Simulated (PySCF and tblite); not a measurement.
Values are calculated unless marked as measured or tabulated.
C₅H₆BrNS, numbered as in [CH3:1][CH2:2][c:3]1[cH:4][s:5][n:6][c:7]1[Br:8].

Search: ETKDG and KDG, MMFF94s, GFN2-xTB, 60 starts; geometries at GFN2-xTB. Weights use PBE0-D3(BJ)/pcSseg-1 energies plus GFN2-xTB zero-point and thermal terms (modes under about 100 cm⁻¹ blended into free rotors). Symmetry numbers and mirror images are counted. Conformers within 2.5 kcal/mol (GFN2-xTB free energy) were kept, 3 at most. Programs: PySCF with density fitting and tblite.

Rotational constants are equilibrium values for the commonest isotopes; dipoles come from the energy level named.

Torsions listed: C1–C2–C3–C4. Of a mirror pair one member is shown.

| conformer | shape | symmetry |
| --- | --- | --- |
| 1 | -96° | C1 (pair) |
| 2 | 0° | Cs |

Task: Give the rotational constants and dipole components, as needed to look for these species in a jet-cooled rotational spectrum.

Result: 
| conformer | A (MHz) | B (MHz) | C (MHz) | abs μa (D) | abs μb (D) | abs μc (D) | κ | Ic−Ia−Ib (u Å²) |
| --- | --- | --- | --- | --- | --- | --- | --- | --- |
| 1 | 1600 | 942 | 622 | 1.40 | 2.89 | 0.49 | -0.35 | -40.4 |
| 2 | 1487 | 916 | 571 | 2.21 | 2.52 | 0.00 | -0.25 | -6.3 |

Task: Which type of transition is strongest for conformer 1?

Result: b-type, since that component is clearly the largest; the top is asymmetric (κ = -0.35).


Conformer gaps in pcSseg-1 on xTB geometries can be 2 kcal/mol off for S=O, P=O and other polar bonds.

Cost: the calculation behind this (14 atoms in its input) took 56 s of wall time on one thread of AMD EPYC 7R43. The host was shared with other jobs.
